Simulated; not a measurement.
All-electron atom: Sn47+ in [He] 2s1.

All-electron calculation, scalar-relativistic Kohn-Sham, PBE, spin-unpolarised, spherical densities, finite nucleus; Fermi nuclear charge, rms radius 4.6519 fm; without spin polarisation the odd electron is poorly described. Program: a radial shooting solver on a logarithmic mesh with Libxc functionals.

Energy parts (eV):
part                       energy
total                  -77856.415
kinetic                 83392.901
electron-nucleus      -162713.632
Hartree                  2467.316
exchange-correlation    -1003.000

Orbitals (lengths in bohr, moments of r in powers of bohr; <r^-3> diverges for s and p1/2; r(90%) holds 90 % of the orbital's charge):
orbital	occ.	eigenvalue (eV)	<r^2>	r(90%)	<r^-3>
1s	2	-33721.12	0.001129	0.0519	-
2s	1	-8218.991	0.01621	0.180	-
2p	0	-7923.416	0.01229	0.162	5558
3s	0	-3566.720	0.08264	0.389	-

The highest occupied level is 2s at -8219.0 eV. For comparison, the ionisation energy in NIST's Atomic Spectra Database is 8307.0 eV (theoretical). In exact Kohn-Sham theory the highest level is minus the ionisation energy, but local and semilocal functionals leave it too shallow, through self-interaction and a potential that decays too fast; potentials with the right tail come closer. The electron density at the nucleus is 1.849e+05 e/bohr^3 (large components only). The density falls to 0.001 e/bohr^3 at r = 0.40 bohr.

The run behind this needed 0.04 s of wall time on one thread (processor not recorded).
